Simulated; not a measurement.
W(CO)6 (WC6O6), relaxed as a singlet with RKS r2SCAN-D4/def2-SVP, starting from the GFN2-xTB geometry. Force threshold 0.03 eV/Å.

In the def2 sets W takes a core potential; there is no spin–orbit coupling.

Start:

```xyz
13

W     0.001    0.000    0.000
C    -1.672    0.870    0.699
O    -2.618    1.361    1.095
C     1.672   -0.871   -0.699
O     2.616   -1.363   -1.097
C     0.628    1.771   -0.715
O     0.985    2.772   -1.120
C    -0.626   -1.771    0.715
O    -0.980   -2.773    1.120
C    -0.925   -0.377   -1.744
O    -1.450   -0.592   -2.729
C     0.925    0.379    1.745
O     1.445    0.594    2.732
```

```csv
step,energy (eV),largest force component (eV/Å),SCF passes
1,-20310.5612,1.580,19
2,-20310.8952,0.142,26
3,-20310.9072,0.009,20
```

Force components are those of the run's own axes.

End:

Cartesian coordinates in Å:
```
W 0.0002 0.0002 0.0001
C -1.7248 0.8994 0.7202
O -2.6803 1.3966 1.1192
C 1.7248 -0.8995 -0.7210
O 2.6794 -1.3976 -1.1209
C 0.6465 1.8280 -0.7380
O 1.0051 2.8397 -1.1468
C -0.6448 -1.8281 0.7380
O -1.0020 -2.8404 1.1467
C -0.9552 -0.3892 -1.7997
O -1.4848 -0.6052 -2.7957
C 0.9543 0.3900 1.8003
O 1.4816 0.6061 2.7976
```

By distances, no bond broke or formed. The bond that changes most is W1–C12, from 2.01 to 2.07 Å (atoms count from 1).

No frequencies were taken in this run, so the end may be a saddle point.

Hardware: 4 threads of Intel Xeon 6975P-C on a shared host. Wall time 12 s.
